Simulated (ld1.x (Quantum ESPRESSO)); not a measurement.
Configuration tests for praseodymium (Pr) (PAW)

ld1.x (Quantum ESPRESSO) 7.5 input, shortened:

```
&input
   title='Pr', zed=59., rel=2, dft='WC', iswitch=3,
   config='[Xe] 4f3 5d0 6s1 6p0', rel_dist='average'
 /
 &inputp
   pseudotype=3, lpaw=.true., tm=.true., lloc=-1, rcloc=1.50,
   nlcc=.true., new_core_ps=.true.,
   which_augfun='PSQ', rmatch_augfun_nc=.true.
 /
8
5S  1  0   2.00   0.00  2.55  2.90  0.0
6S  2  0   1.00   0.00  2.55  2.90  0.0
5P  2  1   6.00   0.00  2.25  2.35  0.0
6P  3  1   0.00   0.00  2.25  2.35  0.0
4D  3  2  10.00   0.00  1.00  1.15  0.0
5D  4  2   0.00   0.00  1.00  1.15  0.0
4F  4  3   3.00   0.00  1.25  1.35  0.0
4F  4  3   0.00   2.15  1.25  1.35  0.0
 &test
   configts(1)='4d10 4f3 5s2 5p6 5d0 6s1 6p0'
 /
```

Open shells are filled in proportion to 2j + 1 (rel_dist='average').

Energies are relative to the spin-unpolarised reference configuration 4d10 4f3 5s2 5p6 5d0 6s1 6p0; without spin polarisation the order of configurations can differ from experiment. Not all tests gave a result: test run stopped at test 5 of 7 (negative rho), 1 before it not solved. Left out of the table: 4d10 4f2 5s2 5p6 5d0 6s0 6p0 (solver errors, printed error -4486 eV).

```csv
valence configuration,charge,ΔE all-electron (eV),error AE − PS (meV)
4d10 4f3 5s2 5p6 5d0 6s2 6p0,0,-5.725,-4.5
4d10 4f3 5s2 5p6 5d0 6s0 6p0,+2,10.469,+0.4
4d10 4f3 5s2 5p6 5d0.5 6s1.5 6p0,0,-4.966,-9.2
```

The ghost test of this file was not conclusive.

Cost: the calculation behind this took 5 s of wall time on one thread (processor not recorded).
